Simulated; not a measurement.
Results of a calculation; reference values are marked as such.
All-electron atom: Si+ in [Ne] 3s2 3p0.5 4p0.5 (fractional occupations, a model configuration). Level of theory: Dirac Kohn-Sham, PBEsol, spin-unpolarised, spherical densities, point nucleus; open shells are shared between the two j in proportion to 2j + 1 (a radial shooting solver on a logarithmic mesh with Libxc functionals).

X-ray form factor f0, the Fourier transform of the density (f0(0) = 13):

sin(theta)/lambda (1/angstrom)  f0 (electrons)
0.05                                    12.408
0.1                                     11.487
0.15                                    10.610
0.2                                      9.726
0.25                                     8.938
0.3                                      8.276
0.4                                      7.184
0.5                                      6.206
0.6                                      5.284
0.8                                      3.740
1                                        2.703
1.25                                     1.971
1.5                                      1.602
2                                        1.264

Cost: the run behind this needed 0.08 s (wall time) on one thread of Arm Neoverse V2. The host was shared with other jobs.
